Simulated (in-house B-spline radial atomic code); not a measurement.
Levels of two electrons outside the [Ar] 3d10 4s2 4p6 core along the 38-electron series, above the ground level 4d2 J2; labels give the leading configuration and J, and a prime marks the next level of the same label. Computed with a B-spline radial code for spherical atoms: configuration interaction with many-body perturbation theory for the core, Breit and QED.

For ions that NIST doesn't list, the configuration is carried over from the isoelectronic series.

| ion | Z | first ionisation energy (eV) | excitation of 4d2 J3 (eV) | core correlation Breit and QED part of 4d2 J3 (eV) | excitation of 4d2 J4 (eV) | core correlation Breit and QED part of 4d2 J4 (eV) | excitation of 4d2 J0 (eV) | core correlation Breit and QED part of 4d2 J0 (eV) | excitation of 4d2 J1 (eV) | core correlation Breit and QED part of 4d2 J1 (eV) |
| --- | --- | --- | --- | --- | --- | --- | --- | --- | --- | --- |
| Db67+ | 105 | 4808.4 | 115.23 | -1.2311 | 124.35 | -1.8548 | 14.856 | 0.28676 | 124.25 | -1.0889 |
| Sg68+ | 106 | ? | ? | ? | ? | ? | ? | ? | ? | ? |
| Bh69+ | 107 | ? | ? | ? | ? | ? | ? | ? | ? | ? |
| Hs70+ | 108 | ? | ? | ? | ? | ? | ? | ? | ? | ? |
| Mt71+ | 109 | 5360.3 | 139.3 | -1.4557 | 148.91 | -2.1181 | 15.743 | 0.33275 | 148.87 | -1.2485 |
| Ds72+ | 110 | 5503.2 | 145.88 | -1.5159 | 155.6 | -2.1883 | 15.966 | 0.34482 | 155.58 | -1.2914 |
| Rg73+ | 111 | 5648.1 | 152.68 | -1.5777 | 162.53 | -2.2602 | 16.189 | 0.35714 | 162.52 | -1.3354 |
| Cn74+ | 112 | 5795.0 | 159.73 | -1.6412 | 169.7 | -2.334 | 16.413 | 0.36972 | 169.71 | -1.3807 |
| Fl76+ | 114 | 6094.9 | 174.57 | -1.7733 | 184.78 | -2.4869 | 16.863 | 0.39568 | 184.82 | -1.475 |
| Mc77+ | 115 | 6247.8 | 182.37 | -1.8419 | 192.7 | -2.5661 | 17.089 | 0.40907 | 192.76 | -1.524 |
| Lv78+ | 116 | 6402.8 | 190.44 | -1.9028 | 200.89 | -2.6378 | 17.315 | 0.42278 | 200.97 | -1.5648 |
| Ts79+ | 117 | 6559.8 | 198.78 | -1.9584 | 209.36 | -2.7046 | 17.542 | 0.43679 | 209.46 | -1.5997 |
| Og80+ | 118 | 6718.8 | 207.41 | -2.0158 | 218.1 | -2.7733 | 17.77 | 0.4511 | 218.22 | -1.636 |

(1) Fill in the row of Sg68+.

(2) Fill in the row of Bh69+.

(3) Fill in the row of Hs70+.

Answers

(1) first ionisation energy (eV): 4943.4; excitation of 4d2 J3 (eV): 120.92; core correlation Breit and QED part of 4d2 J3 (eV): -1.2849; excitation of 4d2 J4 (eV): 130.16; core correlation Breit and QED part of 4d2 J4 (eV): -1.9181; excitation of 4d2 J0 (eV): 15.077; core correlation Breit and QED part of 4d2 J0 (eV): 0.29793; excitation of 4d2 J1 (eV): 130.08; core correlation Breit and QED part of 4d2 J1 (eV): -1.1271.

(2) first ionisation energy (eV): 5080.4; excitation of 4d2 J3 (eV): 126.83; core correlation Breit and QED part of 4d2 J3 (eV): -1.3402; excitation of 4d2 J4 (eV): 136.19; core correlation Breit and QED part of 4d2 J4 (eV): -1.983; excitation of 4d2 J0 (eV): 15.298; core correlation Breit and QED part of 4d2 J0 (eV): 0.30931; excitation of 4d2 J1 (eV): 136.13; core correlation Breit and QED part of 4d2 J1 (eV): -1.1664.

(3) first ionisation energy (eV): 5219.3; excitation of 4d2 J3 (eV): 132.96; core correlation Breit and QED part of 4d2 J3 (eV): -1.3971; excitation of 4d2 J4 (eV): 142.44; core correlation Breit and QED part of 4d2 J4 (eV): -2.0497; excitation of 4d2 J0 (eV): 15.52; core correlation Breit and QED part of 4d2 J0 (eV): 0.32092; excitation of 4d2 J1 (eV): 142.39; core correlation Breit and QED part of 4d2 J1 (eV): -1.2068.

Run times: 13 timed runs behind this needed 50 s to 3 min of wall time each (median 2 min), on one thread (processor not recorded).
